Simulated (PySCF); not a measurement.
C4H10Zn, SMILES C[CH2][Zn][CH2]C (GFN2-xTB optimised geometry):

```
15

Zn    -0.550    -1.199     0.000
C      1.521    -1.199     0.000
C      1.966     0.247    -0.222
H      1.953    -1.824    -0.782
H      1.936    -1.553     0.944
H      1.591     0.904     0.564
H      1.614     0.628    -1.181
H      3.056     0.320    -0.219
C     -2.382    -0.235     0.000
C     -2.102     1.251     0.223
H     -3.056    -0.587     0.781
H     -2.914    -0.355    -0.945
H     -1.465     1.658    -0.563
H     -1.613     1.424     1.182
H     -3.033     1.824     0.221
```

Computed with CAM-B3LYP/def2-TZVP (PySCF).

What are the frontier orbital energies and the dipole moment?

HOMO-2 -10.76 eV, HOMO-1 -9.45 eV, HOMO -7.60 eV, LUMO 0.20 eV, LUMO+1 0.66 eV; dipole moment 0.70 D.

On the same geometry PBE/def2-TZVP (PySCF) gives HOMO-2 -7.89 eV, HOMO-1 -6.87 eV, HOMO -5.26 eV, LUMO -1.29 eV, LUMO+1 -0.78 eV; dipole moment 0.43 D.

Meta-Löwdin charges at CAM-B3LYP/def2-TZVP: Zn1 0.96, C2 -0.66, C3 -0.32, H4 0.10, H5 0.10, H6 0.10, H7 0.10, H8 0.10, C9 -0.66, C10 -0.32, H11 0.10, H12 0.10, H13 0.10, H14 0.10, H15 0.10.
